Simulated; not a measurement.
The geometry has S4 symmetry (within 0.05 Å) and had no frequency check at the DFT level, so a distortion to lower symmetry isn't ruled out.

Species: Si29H24(NH2)12 nanodot, groups spread as far apart as possible (charge 0, multiplicity 1).

Method: PBE-D3(BJ)/def2-SVP. No frequencies were computed at this level.

Input:
```yaml
crystal:
  periodic: [false, false, false]
  atoms:
    - { symbol: Si, position_ang: [0.080714, 0.066291, -0.026724] }
    - { symbol: Si, position_ang: [-1.293342, -1.317264, 1.353456] }
    - { symbol: Si, position_ang: [-1.276733, 1.381554, -1.354636] }
    - { symbol: Si, position_ang: [1.424661, -1.294505, -1.336577] }
    - { symbol: Si, position_ang: [1.4534, 1.405298, 1.354191] }
    - { symbol: Si, position_ang: [-2.624605, -2.669234, 0.00621] }
    - { symbol: Si, position_ang: [-2.62802, 0.080153, -2.702771] }
    - { symbol: Si, position_ang: [-2.669714, 0.022212, 2.696991] }
    - { symbol: Si, position_ang: [-2.641349, 2.733126, -0.00308] }
    - { symbol: Si, position_ang: [0.070052, -2.685669, -2.703486] }
    - { symbol: Si, position_ang: [0.075139, -2.707237, 2.723932] }
    - { symbol: Si, position_ang: [0.070902, 2.721007, -2.698587] }
    - { symbol: Si, position_ang: [0.068655, 2.756063, 2.721827] }
    - { symbol: Si, position_ang: [2.795241, -2.624269, 0.00958] }
    - { symbol: Si, position_ang: [2.824145, 0.082891, -2.720496] }
    - { symbol: Si, position_ang: [2.752455, 0.045262, 2.714036] }
    - { symbol: Si, position_ang: [2.799561, 2.756879, -0.060517] }
    - { symbol: Si, position_ang: [-3.956378, -1.304761, -1.348996] }
    - { symbol: Si, position_ang: [-4.01701, 1.403752, 1.373211] }
    - { symbol: Si, position_ang: [-1.302587, -4.037764, -1.355065] }
    - { symbol: Si, position_ang: [-1.33539, -1.322692, -4.086079] }
    - { symbol: Si, position_ang: [-1.254005, 1.416814, 4.088829] }
    - { symbol: Si, position_ang: [-1.308085, 4.104996, 1.352318] }
    - { symbol: Si, position_ang: [1.424585, -3.996627, 1.420964] }
    - { symbol: Si, position_ang: [1.451626, -1.278392, 4.08303] }
    - { symbol: Si, position_ang: [1.450759, 1.4091, -4.041201] }
    - { symbol: Si, position_ang: [1.428157, 4.133148, -1.335673] }
    - { symbol: Si, position_ang: [4.129517, -1.28877, 1.378135] }
    - { symbol: Si, position_ang: [4.099567, 1.409633, -1.368536] }
    - { symbol: H, position_ang: [-4.842499, -2.187985, -2.210038] }
    - { symbol: H, position_ang: [-4.871358, -0.493927, -0.537495] }
    - { symbol: H, position_ang: [-4.831094, 0.561437, 0.482881] }
    - { symbol: H, position_ang: [-4.851849, 2.223204, 2.230526] }
    - { symbol: H, position_ang: [-2.144235, -4.890673, -2.166128] }
    - { symbol: H, position_ang: [-0.420582, -4.89081, -0.529033] }
    - { symbol: H, position_ang: [-2.156205, -2.182278, -4.898556] }
    - { symbol: H, position_ang: [-0.432723, -0.492117, -4.911321] }
    - { symbol: H, position_ang: [-2.084747, 2.254508, 4.886603] }
    - { symbol: H, position_ang: [-0.45703, 0.54113, 4.961391] }
    - { symbol: H, position_ang: [-2.117902, 4.969974, 2.190615] }
    - { symbol: H, position_ang: [-0.432233, 5.003191, 0.505357] }
    - { symbol: H, position_ang: [0.597782, -4.901971, 0.497799] }
    - { symbol: H, position_ang: [2.285391, -4.883455, 2.211176] }
    - { symbol: H, position_ang: [0.587176, -0.49073, 4.896097] }
    - { symbol: H, position_ang: [2.291548, -2.130681, 4.909559] }
    - { symbol: H, position_ang: [0.574138, 0.601692, -4.920709] }
    - { symbol: H, position_ang: [2.295693, 2.25801, -4.92951] }
    - { symbol: H, position_ang: [0.573308, 4.977635, -0.50066] }
    - { symbol: H, position_ang: [2.26358, 4.969535, -2.217209] }
    - { symbol: H, position_ang: [4.996245, -2.183865, 2.186859] }
    - { symbol: H, position_ang: [4.975802, -0.463598, 0.515162] }
    - { symbol: H, position_ang: [4.996645, 0.554182, -0.521921] }
    - { symbol: H, position_ang: [4.971757, 2.28211, -2.211984] }
    - { symbol: N, position_ang: [-3.677725, -3.722936, 1.02512] }
    - { symbol: H, position_ang: [-4.031614, -4.517243, 0.494778] }
    - { symbol: H, position_ang: [-4.508903, -3.187117, 1.365797] }
    - { symbol: N, position_ang: [3.831335, 3.810101, 1.081057] }
    - { symbol: H, position_ang: [3.869097, 3.392292, 1.971718] }
    - { symbol: H, position_ang: [3.413641, 4.719263, 1.140844] }
    - { symbol: N, position_ang: [-3.685238, 3.857152, -1.041763] }
    - { symbol: H, position_ang: [-4.639169, 3.460825, -0.972675] }
    - { symbol: H, position_ang: [-3.439493, 3.672346, -2.042729] }
    - { symbol: N, position_ang: [3.857776, -3.697374, -1.048992] }
    - { symbol: H, position_ang: [3.274139, -4.39306, -1.449652] }
    - { symbol: H, position_ang: [4.487826, -4.204477, -0.456231] }
    - { symbol: N, position_ang: [-3.666102, 1.058737, -3.745888] }
    - { symbol: H, position_ang: [-4.659743, 0.754707, -3.693513] }
    - { symbol: H, position_ang: [-3.417326, 0.973644, -4.76744] }
    - { symbol: N, position_ang: [-3.684999, -1.017034, 3.790518] }
    - { symbol: H, position_ang: [-4.061375, -1.782855, 3.200275] }
    - { symbol: H, position_ang: [-4.518951, -0.468152, 4.054237] }
    - { symbol: N, position_ang: [1.095566, -3.71367, -3.799032] }
    - { symbol: H, position_ang: [0.513881, -4.439155, -4.203239] }
    - { symbol: H, position_ang: [1.772808, -4.195563, -3.156725] }
    - { symbol: N, position_ang: [-0.972091, -3.692806, 3.779074] }
    - { symbol: H, position_ang: [-1.323978, -4.52351, 3.247413] }
    - { symbol: H, position_ang: [-1.779072, -3.195203, 4.060543] }
    - { symbol: N, position_ang: [-0.971623, 3.805516, -3.747892] }
    - { symbol: H, position_ang: [-1.933766, 3.468053, -3.680075] }
    - { symbol: H, position_ang: [-0.679797, 3.690246, -4.724335] }
    - { symbol: N, position_ang: [1.125783, 3.846441, 3.790414] }
    - { symbol: H, position_ang: [1.151277, 3.462106, 4.763804] }
    - { symbol: H, position_ang: [0.695027, 4.694604, 3.84637] }
    - { symbol: N, position_ang: [3.815247, -0.989698, -3.759614] }
    - { symbol: H, position_ang: [3.257009, -1.697915, -4.192399] }
    - { symbol: H, position_ang: [4.491508, -1.492126, -3.134518] }
    - { symbol: N, position_ang: [3.854104, 1.091988, 3.737371] }
    - { symbol: H, position_ang: [3.887283, 0.693624, 4.715976] }
    - { symbol: H, position_ang: [3.425215, 2.001035, 3.849318] }
basis:
  gaussian: { orbitals: def2-svp }
hamiltonian:
  xc: pbe
  dispersion: d3bj
relax:
  max_steps: 150
  f_tol: 0.02
scf:
  lower_state_search: "off"
```

Output:

```
[...]
mean field evaluation 192: about -246908.6955 eV, gradient 2.0e-1 eV
mean field -246907.67783812 eV, -9073.6898005158 hartree, gradient 2.9e-6 eV, S^2 0.000000; 0 other end points of the search recorded, 0 dependent functions left out
reference -246907.67795669 eV, -9073.6898048733 hartree; 269, 269 occupied and 661, 661 virtual orbitals, 10532 factors
relax step  22: F+E_penalty+E_count = -246914.42419416 eV  Δ(F+E_penalty+E_count) = -8.237e-2 eV  max|allowed force component| = 5.177e-1 eV/Å  Δτ_max = 0.0987 Å  (22 SCF iters, accepted)
these checks for a lower state are left out or cut short: stability, starts, cluster_reference, orbital_swaps, neighbouring_geometries, increment
10532 factors; their error is unknown
mean field -246907.74085487 eV, -9073.6921163389 hartree, gradient 3.3e-6 eV, S^2 0.000000; 0 other end points of the search recorded, 0 dependent functions left out
reference -246907.74097344 eV, -9073.6921206961 hartree; 269, 269 occupied and 661, 661 virtual orbitals, 10532 factors
relax step  23: F+E_penalty+E_count = -246914.48972949 eV  Δ(F+E_penalty+E_count) = -6.554e-2 eV  max|allowed force component| = 4.021e-1 eV/Å  Δτ_max = 0.1000 Å  (21 SCF iters, accepted)
these checks for a lower state are left out or cut short: stability, starts, cluster_reference, orbital_swaps, neighbouring_geometries, increment
10532 factors; their error is unknown
mean field -246907.78610016 eV, -9073.6937790726 hartree, gradient 3.4e-6 eV, S^2 0.000000; 0 other end points of the search recorded, 0 dependent functions left out
reference -246907.78621860 eV, -9073.6937834251 hartree; 269, 269 occupied and 661, 661 virtual orbitals, 10532 factors
relax step  24: F+E_penalty+E_count = -246914.53780938 eV  Δ(F+E_penalty+E_count) = -4.808e-2 eV  max|allowed force component| = 2.025e-1 eV/Å  Δτ_max = 0.1500 Å  (21 SCF iters, accepted)
these checks for a lower state are left out or cut short: stability, starts, cluster_reference, orbital_swaps, neighbouring_geometries, increment
10532 factors; their error is unknown
mean field -246907.80067144 eV, -9073.6943145573 hartree, gradient 3.3e-6 eV, S^2 0.000000; 0 other end points of the search recorded, 0 dependent functions left out
reference -246907.80078974 eV, -9073.6943189045 hartree; 269, 269 occupied and 661, 661 virtual orbitals, 10532 factors
relax step  25: F+E_penalty+E_count = -246914.55449851 eV  Δ(F+E_penalty+E_count) = -1.669e-2 eV  max|allowed force component| = 1.273e-2 eV/Å  Δτ_max = 0.1638 Å  (21 SCF iters, accepted)
these checks for a lower state are left out or cut short: stability, starts, cluster_reference, orbital_swaps, neighbouring_geometries, increment
10532 factors; their error is unknown
mean field evaluation 224: about -246907.7983 eV, gradient 1.9e-6 eV
mean field -246907.79826003 eV, -9073.6942259396 hartree, gradient 2.9e-6 eV, S^2 0.000000; 0 other end points of the search recorded, 0 dependent functions left out
reference -246907.79837830 eV, -9073.6942302859 hartree; 269, 269 occupied and 661, 661 virtual orbitals, 10532 factors
relax step  26: F+E_penalty+E_count = -246914.55507289 eV  Δ(F+E_penalty+E_count) = -5.744e-4 eV  max|allowed force component| = 7.050e-2 eV/Å  Δτ_max = 0.0947 Å  (22 SCF iters, accepted)
these checks for a lower state are left out or cut short: stability, starts, cluster_reference, orbital_swaps, neighbouring_geometries, increment
10532 factors; their error is unknown
mean field -246907.79618880 eV, -9073.6941498232 hartree, gradient 2.9e-6 eV, S^2 0.000000; 0 other end points of the search recorded, 0 dependent functions left out
reference -246907.79630703 eV, -9073.6941541682 hartree; 269, 269 occupied and 661, 661 virtual orbitals, 10532 factors
relax step  27: F+E_penalty+E_count = -246914.55319425 eV  Δ(F+E_penalty+E_count) = +1.879e-3 eV  max|allowed force component| = 7.689e-2 eV/Å  Δτ_max = 0.0464 Å  (22 SCF iters, rejected (line search))
these checks for a lower state are left out or cut short: stability, starts, cluster_reference, orbital_swaps, neighbouring_geometries, increment
10532 factors; their error is unknown
mean field -246907.80042653 eV, -9073.6943055569 hartree, gradient 2.9e-6 eV, S^2 0.000000; 0 other end points of the search recorded, 0 dependent functions left out
reference -246907.80054479 eV, -9073.6943099027 hartree; 269, 269 occupied and 661, 661 virtual orbitals, 10532 factors
relax step  28: F+E_penalty+E_count = -246914.55630212 eV  Δ(F+E_penalty+E_count) = -1.229e-3 eV  max|allowed force component| = 6.867e-3 eV/Å  Δτ_max = 0.0159 Å  (22 SCF iters, accepted)
Total energy: -246914.55642038 eV, -9073.9425837514 hartree
Atom 0 at    -0.000011    -0.001633     0.004116 Å, force     0.002028     0.000694     0.000195 eV/Å
Atom 1 at    -1.354144    -1.322437     1.309320 Å, force    -0.000916     0.002839     0.000066 eV/Å
Atom 2 at    -1.298501     1.319579    -1.356016 Å, force    -0.000285     0.000841    -0.000602 eV/Å
Atom 3 at     1.355412    -1.333279    -1.288650 Å, force    -0.003038    -0.002933     0.000370 eV/Å
Atom 4 at     1.299594     1.331514     1.351540 Å, force    -0.004603     0.001542     0.001355 eV/Å
Atom 5 at    -2.738993    -2.703261     0.017447 Å, force     0.002361    -0.003524    -0.000357 eV/Å
Atom 6 at    -2.636148     0.014878    -2.772996 Å, force     0.001268     0.000545    -0.000419 eV/Å
Atom 7 at    -2.745960    -0.014573     2.670460 Å, force    -0.002651    -0.000356    -0.001081 eV/Å
Atom 8 at    -2.732789     2.702820    -0.122098 Å, force    -0.001678     0.001957     0.000092 eV/Å
Atom 9 at     0.095583    -2.708124    -2.710886 Å, force     0.000793     0.000120     0.001554 eV/Å
Atom 10 at    -0.096481    -2.716107     2.714675 Å, force     0.001169     0.001062    -0.001825 eV/Å
Atom 11 at     0.016822     2.711820    -2.709237 Å, force    -0.000230     0.001747     0.002502 eV/Å
Atom 12 at    -0.015123     2.709286     2.720243 Å, force     0.002101    -0.000314    -0.000602 eV/Å
Atom 13 at     2.687977    -2.727690     0.045316 Å, force     0.001132    -0.000084     0.000649 eV/Å
Atom 14 at     2.797345    -0.070399    -2.637470 Å, force     0.003141     0.002418     0.001832 eV/Å
Atom 15 at     2.682746     0.068071     2.760217 Å, force    -0.000497    -0.000432     0.000467 eV/Å
Atom 16 at     2.688319     2.723022     0.073104 Å, force     0.006867     0.002223    -0.001491 eV/Å
Atom 17 at    -4.035468    -1.463099    -1.524704 Å, force    -0.000175    -0.001175    -0.000046 eV/Å
Atom 18 at    -4.092270     1.465608     1.367156 Å, force     0.001247    -0.000033    -0.001098 eV/Å
Atom 19 at    -1.454921    -4.034954    -1.483529 Å, force    -0.000751     0.001013    -0.000160 eV/Å
Atom 20 at    -1.346387    -1.453993    -4.116074 Å, force     0.000304    -0.000474    -0.000171 eV/Å
Atom 21 at    -1.511368     1.453576     4.065294 Å, force     0.000709    -0.002068     0.000202 eV/Å
Atom 22 at    -1.511864     4.036374     1.428696 Å, force     0.000714     0.000064    -0.001751 eV/Å
Atom 23 at     1.395170    -4.094537     1.489896 Å, force    -0.002457    -0.000349    -0.001458 eV/Å
Atom 24 at     1.404136    -1.457573     4.068882 Å, force     0.000687     0.002398    -0.000050 eV/Å
Atom 25 at     1.571585     1.451537    -3.999193 Å, force    -0.001090    -0.002626    -0.000403 eV/Å
Atom 26 at     1.458421     4.089967    -1.425296 Å, force    -0.000986    -0.000264     0.003280 eV/Å
Atom 27 at     4.033290    -1.450087     1.548431 Å, force     0.000685    -0.000213    -0.000433 eV/Å
Atom 28 at     4.097407     1.448758    -1.373212 Å, force    -0.002956    -0.000776    -0.000913 eV/Å
Atom 29 at    -4.655572    -2.446893    -2.496422 Å, force     0.000468    -0.000307     0.000019 eV/Å
Atom 30 at    -5.176743    -0.720545    -0.880069 Å, force    -0.000712    -0.000333     0.001051 eV/Å
Atom 31 at    -5.208886     0.725868     0.677509 Å, force     0.000149    -0.000620     0.000222 eV/Å
Atom 32 at    -4.747918     2.451229     2.313273 Å, force    -0.000466     0.000161     0.000690 eV/Å
Atom 33 at    -2.412628    -4.658837    -2.480010 Å, force    -0.000923    -0.000777    -0.000614 eV/Å
Atom 34 at    -0.769580    -5.181987    -0.785637 Å, force    -0.000868     0.000871     0.000492 eV/Å
Atom 35 at    -2.296360    -2.424869    -4.786099 Å, force    -0.000055    -0.000344    -0.000382 eV/Å
Atom 36 at    -0.614672    -0.728512    -5.213827 Å, force     0.000175     0.001272    -0.000224 eV/Å
Atom 37 at    -2.487385     2.422599     4.699496 Å, force    -0.001248     0.000542    -0.000269 eV/Å
Atom 38 at    -0.821645     0.727686     5.189686 Å, force    -0.000273    -0.000041    -0.000083 eV/Å
Atom 39 at    -2.509790     4.664310     2.382142 Å, force    -0.000649     0.000140     0.001224 eV/Å
Atom 40 at    -0.796697     5.180317     0.756217 Å, force     0.000879    -0.000088     0.001666 eV/Å
Atom 41 at     0.697982    -5.206355     0.751790 Å, force     0.001172     0.001002    -0.000583 eV/Å
Atom 42 at     2.338712    -4.746313     2.479226 Å, force     0.001539    -0.000137    -0.000224 eV/Å
Atom 43 at     0.682155    -0.773259     5.201413 Å, force    -0.000132     0.000925     0.000879 eV/Å
Atom 44 at     2.369842    -2.433416     4.712722 Å, force     0.000618    -0.000959    -0.000216 eV/Å
Atom 45 at     0.897827     0.758466    -5.155802 Å, force    -0.001558     0.001604    -0.002593 eV/Å
Atom 46 at     2.560581     2.426153    -4.608424 Å, force     0.001250     0.001363     0.000067 eV/Å
Atom 47 at     0.733615     5.203016    -0.716283 Å, force    -0.001318    -0.000687    -0.001311 eV/Å
Atom 48 at     2.443509     4.739875    -2.374596 Å, force     0.000148    -0.000308    -0.000050 eV/Å
Atom 49 at     4.653620    -2.406971     2.546502 Å, force    -0.000039    -0.000078    -0.000023 eV/Å
Atom 50 at     5.175369    -0.784014     0.826055 Å, force    -0.000625     0.000085     0.002125 eV/Å
Atom 51 at     5.213192     0.787438    -0.606676 Å, force    -0.001607    -0.001488    -0.001923 eV/Å
Atom 52 at     4.752385     2.407650    -2.346904 Å, force     0.000525     0.000428     0.000138 eV/Å
Atom 53 at    -3.692205    -3.521382     1.282155 Å, force    -0.001025     0.001744    -0.000884 eV/Å
Atom 54 at    -3.062542    -3.965957     1.976341 Å, force     0.001148     0.000596    -0.000151 eV/Å
Atom 55 at    -4.394528    -4.201227     0.967324 Å, force     0.000275     0.000164     0.000076 eV/Å
Atom 56 at     3.496508     3.669939     1.347320 Å, force     0.000173     0.003142     0.005382 eV/Å
Atom 57 at     3.925706     3.038107     2.049408 Å, force    -0.000439    -0.001101    -0.003187 eV/Å
Atom 58 at     4.183821     4.370824     1.046147 Å, force     0.000261    -0.001450    -0.001563 eV/Å
Atom 59 at    -3.633062     3.520237    -1.425484 Å, force     0.000844    -0.000928     0.000117 eV/Å
Atom 60 at    -4.346839     4.201277    -1.140405 Å, force     0.000209    -0.000045     0.000680 eV/Å
Atom 61 at    -2.974574     3.963538    -2.093384 Å, force    -0.000411     0.001014    -0.000099 eV/Å
Atom 62 at     3.548935    -3.675021    -1.193887 Å, force     0.000572     0.000009     0.000408 eV/Å
Atom 63 at     4.222334    -4.376035    -0.862833 Å, force    -0.001203     0.000915     0.000154 eV/Å
Atom 64 at     4.009230    -3.043198    -1.875916 Å, force    -0.001905     0.002000     0.000951 eV/Å
Atom 65 at    -3.452728     1.272550    -3.735254 Å, force     0.000295    -0.003525     0.001797 eV/Å
Atom 66 at    -3.907008     1.965992    -3.111430 Å, force     0.000581    -0.001282     0.000781 eV/Å
Atom 67 at    -4.122005     0.956421    -4.446949 Å, force    -0.000032     0.000020    -0.000340 eV/Å
Atom 68 at    -3.602987    -1.271319     3.597823 Å, force     0.000991     0.000464     0.001707 eV/Å
Atom 69 at    -4.031749    -1.964621     2.956124 Å, force     0.000508     0.001143    -0.000678 eV/Å
Atom 70 at    -4.300466    -0.954810     4.281713 Å, force    -0.000358    -0.000347    -0.000086 eV/Å
Atom 71 at     1.381896    -3.546563    -3.617901 Å, force     0.000347     0.001875     0.000802 eV/Å
Atom 72 at     1.081608    -4.229425    -4.323789 Å, force    -0.000040    -0.000369     0.000139 eV/Å
Atom 73 at     2.045017    -3.997465    -2.960460 Å, force    -0.000990    -0.000764     0.000162 eV/Å
Atom 74 at    -1.382707    -3.644811     3.529288 Å, force     0.002249     0.000794    -0.000442 eV/Å
Atom 75 at    -1.083179    -4.340225     4.223195 Å, force    -0.000184    -0.000465    -0.001255 eV/Å
Atom 76 at    -2.068436    -2.998103     3.961710 Å, force    -0.001134    -0.000463    -0.000733 eV/Å
Atom 77 at    -1.235181     3.641543    -3.574699 Å, force     0.003706    -0.003725     0.001024 eV/Å
Atom 78 at    -1.903542     2.995311    -4.034293 Å, force    -0.000282     0.001610    -0.000404 eV/Å
Atom 79 at    -0.907786     4.337027    -4.255831 Å, force    -0.000212     0.000232     0.001147 eV/Å
Atom 80 at     1.233936     3.545857     3.680101 Å, force    -0.003135    -0.000150    -0.001823 eV/Å
Atom 81 at     0.904768     4.228381     4.373416 Å, force     0.000453    -0.000998    -0.000592 eV/Å
Atom 82 at     1.922628     3.997752     3.050196 Å, force     0.000751    -0.001163    -0.001110 eV/Å
Atom 83 at     3.741762    -1.354401    -3.435489 Å, force    -0.002571    -0.001668    -0.000988 eV/Å
Atom 84 at     3.105845    -2.031894    -3.896580 Å, force     0.000491    -0.004162    -0.001340 eV/Å
Atom 85 at     4.464732    -1.053063    -4.099644 Å, force     0.001662     0.000508     0.000282 eV/Å
Atom 86 at     3.594090     1.352403     3.595463 Å, force    -0.001287    -0.002407    -0.001708 eV/Å
Atom 87 at     4.290003     1.051770     4.288207 Å, force     0.000373     0.000062     0.000759 eV/Å
Atom 88 at     2.940494     2.031191     4.029246 Å, force    -0.000026     0.002653     0.001234 eV/Å
Dipole moment:    -0.000809     0.000439     0.000842 e Å
Checks for a lower state left out: stability, starts, cluster_reference, orbital_swaps, neighbouring_geometries, increment
```

Cost: roughly 100 core-minutes.
